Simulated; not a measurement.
Reactions of C$_{2}$H$_{6}$F$_{2}$SSi$_{2}$, SMILES `C=C[SiH2]S[SiH](F)F`.

Computed with an electronic-structure code on PBE0-D4/def2-TZVP structures; ΔE is electronic, products minus reactants. CCSD(T)/CBS is the MP2 limit (def2-TZVPP, def2-QZVPP) plus CCSD(T) − MP2 in def2-TZVPP, frozen cores. This one scheme is used for every species. DFT in def2-TZVPP. For Se outer-core shells are correlated without core-valence functions, which leaves a few kJ/mol of doubt a bond. Scalar relativity is left out up to krypton. Each species was taken in one conformer, which may not be the lowest.

```
                                                                              reaction  MP2/CBS(def2) (kJ/mol)  HF/CBS(def2) (kJ/mol)  r2SCAN-D4 (kJ/mol)
                           `C=C[SiH2]S[SiH](F)F` + `CF` → `FC[SiH](F)F` + `C=C[SiH2]S`                      99                     82                  93
                   `C=C[SiH2]S[SiH](F)F` + `[AlH3]` → `F[SiH](F)[AlH2]` + `C=C[SiH2]S`                     100                     82                  91
                     `C=C[SiH2]S[SiH](F)F` + `CCCCC` → `C=CCCCCC` + `F[SiH](F)S[SiH3]`                      39                     40                  41
                 `C=C[SiH2]S[SiH](F)F` + `O[SiH3]` → `C=C[SiH2][SiH2]O` + `F[SiH](F)S`                      91                     80                  77
               `C=C[SiH2]S[SiH](F)F` + `O[SiH2]F` → `F[SiH2]O[SiH](F)F` + `C=C[SiH2]S`                     -61                   -100                 -60
                            `C=C[SiH2]S[SiH](F)F` + HCl → `F[SiH](F)Cl` + `C=C[SiH2]S`                     -31                    -51                 -31
`C=C[SiH2]S[SiH](F)F` + `F[Si](F)(F)[SeH]` → `C=C[Se][Si](F)(F)F` + `F[SiH](F)S[SiH3]`                      48                     51                  50
       `C=C[SiH2]S[SiH](F)F` + `N[SiH](Cl)Cl` → `C=C[SiH2]N[SiH](Cl)Cl` + `F[SiH](F)S`                      13                      5                  15
                             `C=C[SiH2]S[SiH](F)F` + H₂O → `C=C[SiH2]O` + `F[SiH](F)S`                      -9                    -45                 -17
                 `C=C[SiH2]S[SiH](F)F` + `O[SiH3]` → `C=C[SiH2]O[SiH3]` + `F[SiH](F)S`                     -34                    -68                 -35
```

Question: Give the CCSD(T)/CBS values in the same order. (Estimate.)

Answer: The calculation gave: 92, 88, 39, 79, -66, -32, 49, 9, -15, -40 kJ/mol.

Largest T1 diagnostic: 0.012, for `F[SiH](F)[AlH2]`.

Wall times of runs on species here (2 to 21 atoms): PBE0-D4/def2-TZVPP single point (23 runs), 0.2 to 10 s each on 2 to 4 threads, plus one NVIDIA H100 GPU for 5 of the runs; r2SCAN-D4/def2-TZVPP single point (23 runs), 0.45 to 14 s each on 2 to 4 threads, plus one NVIDIA H100 GPU for 5 of the runs; PBE0-D4/def2-TZVP relaxation (23 runs), 0.65 s to 4.6 min each on 2 to 4 threads, plus one NVIDIA H100 GPU for 5 of the runs; PBE0-D4/def2-TZVP vibrational analysis (16 runs), 0.8 s to 4 min each on 2 to 4 threads. They ran on various AMD EPYC, Arm Neoverse and Intel Xeon processors (where recorded). Some hosts and some GPUs were shared, and the program was a development build.
